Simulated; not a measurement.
Fr28+, 59 electrons, occupied as [Kr] 4d10 4f12 7s1 (not the ground configuration).

Calculated with a radial shooting solver on a logarithmic mesh with Libxc functionals: scalar-relativistic Kohn-Sham, PBEsol, spin-polarised, spherical densities, finite nucleus; open shells are filled with parallel spins first (spin-orbit coupling, left out, can overturn this in heavy ions); Fermi nuclear charge, rms radius 5.6951 fm.

Energy parts (hartree):
| part | energy |
|---|---|
| total | -23866.0685 |
| kinetic | 27497.0982 |
| electron-nucleus | -58109.1296 |
| Hartree | 7134.9151 |
| exchange-correlation | -388.9522 |

Orbitals (lengths in bohr, moments of r in powers of bohr):
orbital,occ.,eigenvalue (hartree),<r>
1s up,1,-3753.444,0.01481
1s down,1,-3753.440,0.01481
2s up,1,-712.1686,0.06222
2s down,1,-712.1624,0.06222
2p up,3,-607.2443,0.05717
2p down,3,-607.2389,0.05717
3s up,1,-198.5445,0.1603
3s down,1,-198.4584,0.1603
3p up,3,-168.9296,0.1632
3p down,3,-168.8404,0.1632
3d up,5,-141.0146,0.1480
3d down,5,-140.9448,0.1480
4s up,1,-69.89590,0.3452
4s down,1,-69.76746,0.3453
4p up,3,-59.99706,0.3671
4p down,3,-59.87507,0.3673
4d up,5,-49.33668,0.3776
4d down,5,-49.21581,0.3778
4f up,7,-37.90613,0.3682
4f down,5,-37.77221,0.3686
7s up,1,-13.39103,1.614

The highest occupied level is 7s up at -364.39 eV. The spin density at the nucleus is 1339 e/bohr^3 (1s 4, 2s -4, 3s -42, 4s 22, 7s 1358). The density falls to 0.001 e/bohr^3 at r = 2.58 bohr.

The run behind this took 0.22 s (wall time) on one thread (processor not recorded).
